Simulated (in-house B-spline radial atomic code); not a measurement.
**Np XCII (Np91+): 1s2**

Level of theory: Dirac-Kohn-Sham wB97X, spherical fractional occupations, Fermi nucleus of rms radius 5.74355 fm; calculated with an all-electron radial atomic-structure program (B-spline basis).

Z_r = [3n² - l(l+1)]/(2<r>); Z_e = n√(-2ε); the last column is Slater's effective charge. Values are occupation-weighted means over j. An effective charge above Z reflects the relativistic contraction of the inner shells.

```
shell  electrons   ε (eV)  <r> (bohr)     Z_r    Z_e  Slater
   1s          2  -132950     0.01337  112.20  98.85   92.70
```

The least bound orbital is 1s1/2 at -132900 eV, and it is also the most diffuse (<r> = 0.01337 bohr).

For the 1s electron the small component carries 13.1 % of the norm, the zero-frequency Breit interaction raises the level by 342.1 eV, self-energy by 368.6 eV, and vacuum polarisation lowers it by 93.51 eV.

The calculation behind this took 0.16 s (wall time) on one thread (processor not recorded).
